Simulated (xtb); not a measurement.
xtb input (GFN2-xTB):

```bash
xtb mol.xyz --gfn 2 --sp --chrg 0 --uhf 0
```
mol.xyz:
```
2

Si    -0.00000000    -0.00000000    -1.03359826
S      0.00000000     0.00000000     0.90439848
```

End of the output:

```
         :::::::::::::::::::::::::::::::::::::::::::::::::::::
         ::                     SUMMARY                     ::
         :::::::::::::::::::::::::::::::::::::::::::::::::::::
         :: total energy              -4.958897503730 Eh    ::
         :: gradient norm              0.068072873445 Eh/a0 ::
         :: HOMO-LUMO gap              2.898198781315 eV    ::
         ::.................................................::
         :: SCC energy                -4.995131997154 Eh    ::
         :: -> isotropic ES            0.009563330941 Eh    ::
         :: -> anisotropic ES          0.004836276917 Eh    ::
         :: -> anisotropic XC         -0.011738013063 Eh    ::
         :: -> dispersion             -0.001012497369 Eh    ::
         :: repulsion energy           0.036234493424 Eh    ::
         :: add. restraining           0.000000000000 Eh    ::
         :: total charge              -0.000000000000 e     ::
         :::::::::::::::::::::::::::::::::::::::::::::::::::::

           -------------------------------------------------
          |                Property Printout                |
           -------------------------------------------------

    * Orbital Energies and Occupations

         #    Occupation            Energy/Eh            Energy/eV
      -------------------------------------------------------------
         1        2.0000           -0.7055030             -19.1977
         2        2.0000           -0.5599105             -15.2359
         3        2.0000           -0.3762522             -10.2383
         4        2.0000           -0.3762522             -10.2383
         5        2.0000           -0.3659087              -9.9569 (HOMO)
         6                         -0.2594019              -7.0587 (LUMO)
         7                         -0.2594019              -7.0587
         8                         -0.1493271              -4.0634
         9                         -0.0609222              -1.6578
        10                         -0.0609222              -1.6578
        11                         -0.0227956              -0.6203
        12                         -0.0227956              -0.6203
        13                          0.0360919               0.9821
        14                          0.0360919               0.9821
Note: The following floating-point exceptions are signalling: IEEE_DENORMAL
normal termination of xtb
        15                          0.0449006               1.2218
        16                          0.1357716               3.6945
       ...                                ...                  ...
        18                          1.2379841              33.6873
      -------------------------------------------------------------
                  HL-Gap            0.1065068 Eh            2.8982 eV
             Fermi-level           -0.3126553 Eh           -8.5078 eV

     #   Z          covCN         q      C6AA      α(0)
     1  14 Si       0.883     0.374   224.481    32.558
     2  16 S        0.883    -0.374   155.407    21.086

 Mol. C6AA /au·bohr⁶  :        742.818489
 Mol. C8AA /au·bohr⁸  :      45154.014177
 Mol. α(0) /au        :         53.644133

Wiberg/Mayer (AO) data.
largest (>0.10) Wiberg bond orders for each atom

 ---------------------------------------------------------------------------
     #   Z sym  total        # sym  WBO       # sym  WBO       # sym  WBO
 ---------------------------------------------------------------------------
     1  14 Si   2.376 --     2 S    2.376
     2  16 S    2.376 --     1 Si   2.376
 ---------------------------------------------------------------------------

Topologies differ in total number of bonds
Writing topology from bond orders to xtbtopo.mol

molecular dipole:
                 x           y           z       tot (Debye)
 q only:        0.000       0.000      -1.371
   full:        0.000       0.000      -1.648       4.188
molecular quadrupole (traceless):
                xx          xy          yy          xz          yz          zz
 q only:       -0.167       0.000      -0.167       0.000       0.000       0.335
  q+dip:        0.011       0.000       0.011      -0.000       0.000      -0.022
   full:        1.730       0.000       1.730       0.000       0.000      -3.460

           -------------------------------------------------
          | TOTAL ENERGY               -4.958897503730 Eh   |
          | GRADIENT NORM               0.068072873445 Eh/α |
          | HOMO-LUMO GAP               2.898198781315 eV   |
           -------------------------------------------------

------------------------------------------------------------------------
------------------------------------------------------------------------
 total:
 SCF:
```
